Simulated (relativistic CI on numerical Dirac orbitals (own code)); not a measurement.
**Energy levels of Cm⁴⁺**

Calculated at this level of theory: Dirac-Coulomb-Breit CI, orbitals from a KLI potential per configuration, a model potential for QED, valence Slater integrals scaled by 0.7 (own radial code, finite nucleus).

Configuration list (outside the closed core [Rn]): 5f⁶.

The lowest level is 5f⁶ ⁵D0, with 44 % of that term; Hund's rules for 5f⁶ give ⁷F with J = 0, of which the calculation keeps J, while another term leads.

```tsv
No.	Configuration	Term	J	E (cm⁻¹)	%	Next component (%)	Lifetime (s)
1	5f⁶	⁵D	0	0.0	44	33 ⁷F	
2	5f⁶	⁷F	1	4348.0	56	38 ⁵D	1.95e-01
3	5f⁶	⁷F	2	8007.3	72	22 ⁵D	2.37e-01
4	5f⁶	⁷F	3	10863.1	78	10 ⁵D	4.72e-01
5	5f⁶	⁷F	4	13131.9	77	8 ⁵G	1.05e+00
6	5f⁶	⁷F	0	14566.5	55	32 ³P	1.66e-02
7	5f⁶	⁷F	5	14789.8	69	17 ⁵G	3.61e+00
8	5f⁶	⁷F	6	15104.9	44	29 ⁵G	
9	5f⁶	⁵D	1	19996.6	37	35 ⁷F	2.00e-02
10	5f⁶	⁵L	6	20338.4	33	25 ³K	1.61e-01
11	5f⁶	³F	2	23446.5	33	32 ⁵G	3.10e-02
12	5f⁶	⁵H	3	24609.3	28	22 ³G	3.63e-02
13	5f⁶	⁵D	2	24761.1	60	13 ⁵F	2.79e-02
14	5f⁶	⁵L	7	25315.0	54	20 ³K	1.20e-01
15	5f⁶	⁵H	5	25530.4	21	16 ³I	4.15e-02
16	5f⁶	⁵H	4	25995.2	26	18 ⁵I	3.99e-02
17	5f⁶	⁵L	6	27281.5	29	19 ⁷F	4.40e-02
18	5f⁶	⁵D	3	28274.3	40	23 ⁵F	1.23e-01
19	5f⁶	⁵L	8	28387.5	60	12 ³K	7.92e-01
20	5f⁶	⁵L	10	29121.8	40	33 ³M	
21	5f⁶	⁵G	4	29416.0	29	18 ⁵H	1.71e-01
22	5f⁶	⁵G	5	30238.5	16	13 ³I	7.34e-02
23	5f⁶	⁵L	9	30263.4	63	19 ³M	3.25e+00
24	5f⁶	⁵G	2	30414.8	34	15 ³D	2.83e-02
25	5f⁶	⁵D	0	30956.8	59	19 ³P	1.48e-02
26	5f⁶	⁵G	3	31488.1	36	27 ⁵D	1.99e-02
27	5f⁶	⁵H	7	31559.1	36	25 ⁵I	9.34e-02
28	5f⁶	⁵H	4	32168.3	25	21 ³H	1.13e-01
29	5f⁶	⁵H	3	32567.8	31	18 ⁵G	2.04e-02
30	5f⁶	⁵K	6	32569.6	23	17 ⁵I	4.62e-02
```

Energies count from the lowest computed level; lifetimes are radiative, by E1, M1, E2, M2 decay to levels of this space only; some are left blank where a channel outside the calculation adds to the decay or the decay crosses a small, uncertain gap.

The mean weight of the leading LS term, summed over parents, in these 30 levels is 43 %, and that of the leading jj configuration (from the same eigenvectors) 53 %.

One configuration and one scale for all Slater integrals: terms of lower spin can come out thousands of cm⁻¹ low, and their order can be wrong.

LS names give the leading component of a level, which can be under half, so a name can repeat, a term be missing and a line seem to break the LS rules.

The calculation behind this needed 0.22 s of wall time on one thread (processor not recorded).
